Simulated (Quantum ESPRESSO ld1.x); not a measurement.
Es LXXXV, configuration [Ne] 3s2 3p3 (the NIST ground configuration). All-electron calculation, Dirac Kohn-Sham, LDA (Slater exchange, VWN5 correlation), spin-unpolarised, spherical densities, point nucleus; open shells fill j = l - 1/2 first. Program: ld1.x of Quantum ESPRESSO 7.5.

Spin-orbit splittings of the eigenvalues, e(l+1/2) - e(l-1/2), with zeta = 2 splitting/(2l+1) and mean radii in bohr:

| shell | occ. | splitting (eV) | zeta (eV) | <r> j=l-1/2 | <r> j=l+1/2 |
|---|---|---|---|---|---|
| 2p | 6 | 5665 | 3777 | 0.03985 | 0.05078 |
| 3p | 3 | 1548 | 1032 | 0.1146 | 0.1311 |
| 3d | 0 | 323.2 | 129.3 | 0.1110 | 0.1159 |
| 4p | 0 | 616.8 | 411.2 | 0.2256 | 0.2480 |

Cost: the run behind this took 0.63 s (wall time) on one thread (processor not recorded).
